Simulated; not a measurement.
Input:

```yaml
crystal:
  periodic: [false, false, false]
  atoms:
    - { symbol: B, position_ang: [-0.011546, 0.21212, 0.023062] }
    - { symbol: O, position_ang: [0.134245, -0.032824, 1.561891] }
    - { symbol: H, position_ang: [-0.730205, -0.252314, 1.924652] }
    - { symbol: O, position_ang: [1.080734, -0.184538, -0.696858] }
    - { symbol: H, position_ang: [1.455667, -0.999281, -0.364439] }
    - { symbol: F, position_ang: [-1.269841, -0.094258, -0.356672] }
    - { symbol: H, position_ang: [0.048786, 1.560519, 0.195201] }
    - { symbol: H, position_ang: [0.10276, 1.119475, 1.133864] }
basis:
  gaussian: { orbitals: "6-31G*" }
hamiltonian:
  xc: { name: BHLYP }
  dispersion: d4
md:
  timestep: 0.5
  n_steps: 200
  ensemble: nve
  temperature: 300.0
  initial_velocities: maxwell_boltzmann
  seed: 4305
```

Launched with:

```bash
$ dft run input.yaml --threads 1 --pin off --max-ram 2048MiB --backend cpu --events-out ev --progress --plain --runs-dir out
```

Hardware: 1 thread of Arm Neoverse V2, with other jobs on the host.

Question: Roughly how long does this run take, and how much memory?

Answer: 5.7 min, with a peak of 0.11 GiB, for 201 ionic steps.
